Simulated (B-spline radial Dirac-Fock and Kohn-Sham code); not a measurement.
# How the binding energies of Bh³⁺ add up

System: Bh³⁺, 1s2 2s2 2p6 3s2 3p6 3d10 4s2 4p6 4d10 4f14 5s2 5p6 5d10 5f14 6s2 6p6 6d4 (predicted ground configuration); nuclear rms radius 5.9733 fm (A = 270).

Level of theory: relaxed Dirac-Fock hole states (ΔSCF) with Breit and QED corrections and a finite nucleus; a radial atomic solver. Correlation energy is missing from these numbers. Energies are counted from the vacuum level.

All terms are in eV, carry their sign (relaxation lowers the binding energy) and add up to the binding energy; ⟨r⟩ is the mean radius of the orbital in the initial state.

| subshell | −ε (Koopmans) | relaxation | Breit | QED | binding energy | ⟨r⟩ (bohr) |
| --- | --- | --- | --- | --- | --- | --- |
| 1s | 170269.6 | -123.49 | -828.08 | -444.96 | 168873.1 | 0.011 |
| 2s | 34083.1 | -73.83 | -112.43 | -82.01 | 33814.8 | 0.044 |
| 2p1/2 | 33052.2 | -81.22 | -187.31 | -13.99 | 32769.6 | 0.035 |
| 2p3/2 | 24655.3 | -70.92 | -85.32 | -12.06 | 24487.0 | 0.047 |
| 3s | 9130.8 | -43.32 | -23.86 | -18.85 | 9044.8 | 0.116 |
| 3p1/2 | 8649.8 | -45.47 | -39.78 | -3.77 | 8560.8 | 0.108 |
| 3p3/2 | 6625.6 | -39.80 | -16.97 | -3.52 | 6565.3 | 0.130 |
| 3d3/2 | 5889.7 | -44.22 | -16.37 | 1.09 | 5830.3 | 0.111 |
| 3d5/2 | 5526.5 | -42.54 | -10.91 | 0.28 | 5473.4 | 0.117 |
| 4s | 2607.8 | -22.18 | -6.04 | -5.28 | 2574.3 | 0.249 |
| 4p1/2 | 2378.0 | -22.59 | -10.17 | -0.94 | 2344.3 | 0.245 |
| 4p3/2 | 1806.5 | -19.58 | -3.65 | -0.92 | 1782.3 | 0.285 |
| 4d3/2 | 1449.6 | -20.22 | -3.12 | 0.33 | 1426.6 | 0.277 |
| 4d5/2 | 1352.5 | -19.42 | -1.72 | 0.12 | 1331.4 | 0.289 |
| 4f5/2 | 883.4 | -20.92 | -0.50 | 0.36 | 862.4 | 0.269 |
| 4f7/2 | 855.8 | -20.49 | 0.14 | 0.26 | 835.7 | 0.274 |
| 5s | 681.5 | -10.05 | -1.53 | -1.48 | 668.4 | 0.501 |
| 5p1/2 | 580.6 | -9.78 | -2.54 | -0.23 | 568.0 | 0.512 |
| 5p3/2 | 425.1 | -7.96 | -0.73 | -0.22 | 416.2 | 0.593 |
| 5d3/2 | 276.3 | -7.24 | -0.49 | 0.10 | 268.7 | 0.637 |
| 5d5/2 | 253.1 | -6.77 | -0.16 | 0.05 | 246.3 | 0.664 |
| 5f5/2 | 79.20 | -5.06 | 0.12 | 0.07 | 74.33 | 0.815 |
| 5f7/2 | 74.89 | -4.83 | 0.22 | 0.05 | 70.33 | 0.836 |
| 6s | 141.6 | -2.62 | -0.30 | -0.34 | 138.3 | 1.067 |
| 6p1/2 | 105.8 | -2.29 | -0.47 | -0.04 | 103.0 | 1.150 |
| 6p3/2 | 75.34 | -1.43 | -0.09 | -0.03 | 73.80 | 1.384 |
| 6d | 35.57 | -0.60 | 0.00 | 0.01 | 34.98 | 1.939 |

For the deepest level, K (1s), the Breit terms make up -0.490 % of the binding energy, QED -0.263 % and orbital relaxation -0.073 %.

Spin-orbit splittings: 2p 8282.6 eV, 3p 1995.5 eV, 3d 356.9 eV, 4p 562.0 eV, 4d 95.16 eV, 4f 26.70 eV, 5p 151.8 eV, 5d 22.40 eV.

Going to the tabulated ground configuration of the next ion removes an electron from P4,5 (6d), computed at 34.98 eV. NIST lists 37.3 ± 0.5 eV as the ionisation energy of this species (semi-empirical), +2.32 eV from the computed value. Where a p, d or f shell is open in either ion the computed value averages over both j values and all terms, while the table refers to the lowest levels; that difference holds spin-orbit splitting (largest in heavy or highly charged ions), term energies where several electrons share open shells, and correlation, and it can reach 10 % or more.
